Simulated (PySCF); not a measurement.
Intended: NO, doublet, at a GFN2-xTB geometry, PBE/6-31G*, TDA (PySCF).

The PySCF input:
```python
from pyscf import gto, scf, dft, tdscf

mol = gto.Mole()
mol.atom = '''
    N    -0.00000000   -0.00000000   -0.61623737
    O     0.00000000    0.00000000    0.53920770
'''
mol.basis = '6-31g*'
mol.spin = 1
mol.verbose = 4
mol.build()

mf = dft.UKS(mol)
mf.xc = 'pbe'
mf.kernel()
td = mf.TDA()
td.nstates = 5
td.max_cycle = 1
td.kernel()
td.analyze()
```

Output, abridged:

```
eigh lindep = 1e-12
eigh level_shift = 0
eigh max_cycle = 1

TD-SCF states [0, 1, 2, 3, 4] not converged.
Excitation energies (eV)
[0.14803642 6.47687417 7.54609714 8.83455616 8.90126104]

** Excitation energies and oscillator strengths **
Excited State   1:      0.14804 eV   8375.25 nm  f=0.0000
       8a ->    9a     -0.99998
Excited State   2:      6.47687 eV    191.43 nm  f=0.0002
       7a ->    9a     -0.68529
       7b ->    8b      0.72827
Excited State   3:      7.54610 eV    164.30 nm  f=0.0000
       6b ->    8b     -0.99998
Excited State   4:      8.83456 eV    140.34 nm  f=0.0203
       7b ->    9b     -1.00000
Excited State   5:      8.90126 eV    139.29 nm  f=0.0350
       7a ->    9a      0.72827
       7b ->    8b      0.68529

** Transition electric dipole moments (AU) **
state          X           Y           Z        Dip. S.      Osc.
  1         0.0000      0.0000      0.0000      0.0000      0.0000
  2         0.0391     -0.0051     -0.0000      0.0016      0.0002
  3        -0.0000     -0.0000      0.0000      0.0000      0.0000
  4        -0.0399     -0.3036      0.0000      0.0937      0.0203
  5         0.3972     -0.0522      0.0000      0.1605      0.0350

** Transition velocity dipole moments (imaginary part, AU) **
state          X           Y           Z        Dip. S.      Osc.
  1         0.0000     -0.0000     -0.0000      0.0000      0.0000
  2         0.0116     -0.0015     -0.0000      0.0001      0.0004
  3        -0.0000     -0.0000      0.0000      0.0000      0.0000
  4        -0.0129     -0.0983      0.0000      0.0098      0.0202
  5         0.1136     -0.0149     -0.0000      0.0131      0.0268

** Transition magnetic dipole moments (imaginary part, AU) **
state          X           Y           Z
  1        -0.0000     -0.0000     -1.0000
  2         0.0043      0.0324     -0.0000
  3         0.0000     -0.0000      0.0111
  4         1.0608     -0.1395      0.0000
  5         0.1945      1.4803      0.0000
```

Question: Why isn't this the intended calculation, and what should change?

Answer: td.max_cycle is too small. The run doesn't converge: `TD-SCF states [0, 1, 2, 3, 4] not converged.`. Mend: leave the default.
```diff
 td.nstates = 5
-td.max_cycle = 1
 td.kernel()
```
The mended run converges all five roots, at 0.13, 6.42, 7.07, 7.31 and 8.60 eV (the first is the other component of the ²Π ground state and would be zero in an exact spin-free treatment). The ground-state SCF energy, -129.75525 Eh, is the same in both runs.
